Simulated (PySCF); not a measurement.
Electron correlation in Hs⁹⁶⁺ (hassium, charge +96)

[Ne] 3s2, closed-shell 1S. Calculation: PySCF 2.14, in an uncontracted even-tempered set (16 s from 42 bohr⁻², ratio 2.5; 13 p from 55 bohr⁻², ratio 2.5; 4 d from 200 bohr⁻², ratio 2.7; 4 f from 290 bohr⁻², ratio 2.7); scalar relativity by spin-free X2C-1e. Frozen: 1s2; 10 electrons correlated; the 18 highest virtual orbitals of each spin left out.

| level | correlation energy (mhartree) |
| --- | --- |
| CCSD | -531.33 |
| (T) | -0.09 |
| CCSD(T) | -531.42 |

Diagnostics: T1 = 3.2e-05, D1 = 0.0001, largest double amplitude 0.011.

Cost of the coupled-cluster step: roughly 4 core-seconds, for 10 correlated electrons.

Iterations:

```
CC2 = 0
CCSD nocc = 5, nmo = 84
frozen orbitals [0, 85, 86, 87, 88, 89, 90, 91, 92, 93, 94, 95, 96, 97, 98, 99, 100, 101, 102]
max_cycle = 100
direct = 0
conv_tol = 1e-08
conv_tol_normt = 1e-06
diis_space = 8
diis_start_cycle = 0
Init t2, MP2 energy = -28005.7132225417  E_corr(MP2) -0.528886810342165
Init E_corr(CCSD) = -0.528886810342157
cycle = 1  E_corr(CCSD) = -0.531148629510594  dE = -0.00226181917  norm(t1,t2) = 0.000912007
cycle = 2  E_corr(CCSD) = -0.531322812467281  dE = -0.000174182957  norm(t1,t2) = 6.32596e-05
cycle = 3  E_corr(CCSD) = -0.531334072613771  dE = -1.12601465e-05  norm(t1,t2) = 4.52371e-06
cycle = 4  E_corr(CCSD) = -0.531334063715591  dE = 8.89818008e-09  norm(t1,t2) = 1.54416e-08
CCSD converged
E(CCSD) = -28005.71566979503  E_corr = -0.5313340637155912
CCSD(T) correction = -8.59911419972471e-05
```

At this charge the one-electron X2C treatment keeps the bare 1/r₁₂, with no two-electron picture change or Breit term. The effect here is smaller than on the frozen 1s shell; and a scalar Hamiltonian misses the large spin-orbit splitting of the p shells, which matters for ns² → np² pairs.
